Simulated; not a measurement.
The numbers below are computed, except where a source is named.
Species: Li II. Configuration: 1s1 2p1 (not the ground configuration). Code: a radial shooting solver on a logarithmic mesh with Libxc functionals. Model: scalar-relativistic Kohn-Sham, Wu-Cohen GGA, spin-unpolarised, spherical densities, finite nucleus; Fermi nuclear charge, rms radius 2.444 fm.

Normalised radial functions P(r) = r R(r), r in bohr:

r,1s
0.04113,0.3693
0.05023,0.4388
0.06086,0.5148
0.07434,0.6037
0.0908,0.7016
0.1109,0.8065
0.1355,0.9148
0.1641,1.0169
0.2005,1.1139
0.2448,1.1916
0.2991,1.2389
0.3653,1.2443
0.4461,1.1986
0.5406,1.1028
0.6603,0.9527
0.8064,0.7649
0.985,0.5626
1.203,0.3727
1.469,0.2183
1.78,0.1136
2.175,0.0482
2.656,0.0164
3.244,0.0042
3.963,0.0008
4.84,0.0001
5.864,0.0000
7.163,0.0000
8.748,0.0000

1s: eigenvalue -85.061 eV, 0 radial nodes, <r> = 0.521 bohr, 90 % of the charge inside 0.932 bohr.

Time and hardware: the run behind this took 0.03 s of wall time on one thread (processor not recorded).
